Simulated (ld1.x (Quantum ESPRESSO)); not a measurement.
**Scattering properties, TM potential for Re (Z = 75)**

```json
{
  "Element": "rhenium",
  "Generator": "ld1.x (Quantum ESPRESSO) 7.5",
  "Type": "norm-conserving Troullier–Martins (Kleinman–Bylander form)",
  "Functional": "LDA (PZ)",
  "Relativity": "fully relativistic",
  "Frozen core": "[Xe] 4f14",
  "Valence charge": "7",
  "Reference configuration": "5d5 6s2 6p0",
  "Partial waves": "6s (bound): rc 2.75 bohr; 6p (bound, empty): rc 3.45 bohr; 5d (bound): rc 2.05 bohr",
  "Local potential": "all-electron potential smoothed inside 1.95 bohr (lloc = -2)",
  "Core correction": "none"
}
```

Open shells are filled in proportion to 2j + 1 (rel_dist='average').

The phase is arctan(r·u′/u) with u = r·R(r), unwrapped; energies in Ry, scanned from -2 to 5 Ry. A pole is an energy at which the radial function vanishes at the test radius. The pseudo phase is shifted by a multiple of π to meet the all-electron one at the reference energy, and phase errors are pseudo minus all-electron; the curves can meet again beyond the range given. Levels narrower than the energy grid can be missing from the lists of poles.

| channel | radius (bohr) | reference energy (Ry) | poles, all-electron | poles, pseudo | unbroken range about the reference energy with phases within 0.05 rad | phase error 1 Ry above the reference energy (rad) |
| --- | --- | --- | --- | --- | --- | --- |
| s | 3.77 | -0.45 | 0.01, 3.85 | -0.08, 0.13, 3.91 | below -0.1 | -3.115 |
| p1/2 | 3.77 | -0.14 | 0.69, 4.70 | 0.64, 2.03 | below 1.0 | -0.033 |
| p3/2 | 3.77 | -0.10 | 0.94 | 0.76, 1.70 | below 0.8 | -0.084 |
| d3/2 | 3.77 | -0.45 | -0.37, 2.38 | -0.37, 2.41 | below 4.0 | +0.004 |
| d5/2 | 3.77 | -0.38 | -0.29, 2.46 | -0.29, 2.48 | below 4.1 | +0.003 |

Phases in the d3/2 channel:

| E (Ry) | all-electron | pseudo |
| --- | --- | --- |
| -2.00 | 1.382 | 1.382 |
| -1.52 | 1.351 | 1.351 |
| -1.04 | 1.292 | 1.292 |
| -0.56 | 0.773 | 0.773 |
| -0.08 | -1.815 | -1.815 |
| 0.40 | -2.072 | -2.071 |
| 0.88 | -3.204 | -3.186 |
| 1.36 | -4.377 | -4.371 |
| 1.84 | -4.606 | -4.602 |
| 2.32 | -4.702 | -4.699 |
| 2.80 | -4.771 | -4.766 |
| 3.28 | -4.845 | -4.837 |
| 3.76 | -4.978 | -4.954 |
| 4.24 | -5.535 | -5.368 |
| 4.72 | -7.340 | -7.202 |

The run behind this needed 1.8 s of wall time on one thread (processor not recorded).
